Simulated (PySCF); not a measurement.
CaF, SMILES [F][Ca+], charge +1. Atoms are numbered in the order given.

```xyz
2

Ca     0.0000     0.0000    -0.5852
F      0.0000     0.0000     1.3005
```
Charge +1, spin multiplicity 1.

Geometry optimised at B3LYP-D3(BJ)/def2-TZVPD. The spin state was assumed, not searched.

All values below come from B3LYP/def2-TZVPD (PySCF).

ESP charges are fitted to the potential on shells at 1.4 to 2.0 van der Waals radii. Atomic charges (e):

```tsv
atom	meta-Löwdin	IAO	ESP fit
Ca1	(withheld)	1.95	1.57
F2	(withheld)	-0.95	-0.57
```

### Question
Fill in the missing entries. (An estimate is asked for; the answer gives what the named calculation found.)

### Answer

- Ca1, meta-Löwdin: 1.78
- F2, meta-Löwdin: -0.78
